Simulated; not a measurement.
C₈S⁺. The state is a doublet with charge 1. Geometry PBE0-D4/def2-SVP.

```xyz
9

S     2.023    0.194   -1.135
C    -1.874   -0.670   -0.803
C     1.307    0.646    1.243
C     2.321    0.676    0.417
C     0.290   -0.112   -0.695
C     0.073    0.217    0.754
C    -2.171   -0.413    0.445
C    -1.226    0.025    1.229
C    -0.743   -0.564   -1.454
```

At PBE-D4/def2-SVP, PBE-D4/def2-TZVP, r2SCAN-D4/def2-TZVP, PBE0-D4/def2-SVP the charge 1 doublet is spin-contaminated (final ⟨S²⟩ up to 1.99, 0.75 for a pure state). Another isomer (doublet) lies 2.70 eV lower at PBE0-D4/def2-TZVP; other spin states weren't run for this one.

Q: Estimate the α-spin orbital energies around the gap (eV) with LDA (SPW92)/def2-TZVP, PBE-D4/def2-SVP, PBE-D4/def2-TZVP, r2SCAN-D4/def2-TZVP, PBE0-D4/def2-SVP.

A: 
```csv
orbital,LDA (SPW92)/def2-TZVP,PBE-D4/def2-SVP,PBE-D4/def2-TZVP,r2SCAN-D4/def2-TZVP,PBE0-D4/def2-SVP
HOMO−9,-17.43,-17.40,-17.24,-17.66,-19.07
HOMO−8,-16.81,-16.72,-16.61,-17.03,-18.38
HOMO−7,-15.97,-15.93,-15.86,-16.29,-17.57
HOMO−6,-15.39,-15.30,-15.21,-15.54,-16.78
HOMO−5,-14.41,-14.24,-14.14,-14.23,-15.38
HOMO−4,-13.86,-13.82,-13.70,-14.01,-15.14
HOMO−3,-12.99,-12.99,-12.89,-13.39,-14.58
HOMO−2,-12.68,-12.57,-12.45,-12.54,-13.54
HOMO−1,-12.28,-12.18,-12.08,-12.39,-13.37
HOMO,-12.12,-12.10,-12.00,-12.29,-13.25
LUMO,-10.84,-10.56,-10.52,-9.82,-9.33
LUMO+1,-9.92,-9.68,-9.69,-8.91,-8.32
LUMO+2,-9.42,-9.22,-9.20,-8.78,-7.91
LUMO+3,-8.02,-7.87,-7.81,-7.65,-7.06
LUMO+4,-7.30,-7.08,-7.05,-6.69,-5.99
LUMO+5,-6.51,-6.02,-6.30,-5.99,-4.92
β HOMO,-12.19,-12.07,-11.98,-12.37,-13.46
β LUMO,-11.67,-11.47,-11.35,-11.20,-10.76
```

Time and hardware: 5 timed runs behind this (inputs of 9 atoms) took 2.8 to 12 s of wall time each (median 3.4 s), on 4 threads of Arm Neoverse V2. For example: PBE-D4/def2-SVP single point, 2.8 s; PBE0-D4/def2-SVP single point, 2.8 s; PBE-D4/def2-TZVP single point, 7.5 s; r2SCAN-D4/def2-TZVP single point, 12 s. Launch command: `dft run in.yaml --threads 4 --pin off --events-out ev --progress --plain --max-ram 4787MiB`. This isn't a like-for-like benchmark. The hosts were shared with other jobs. The program was a development build.
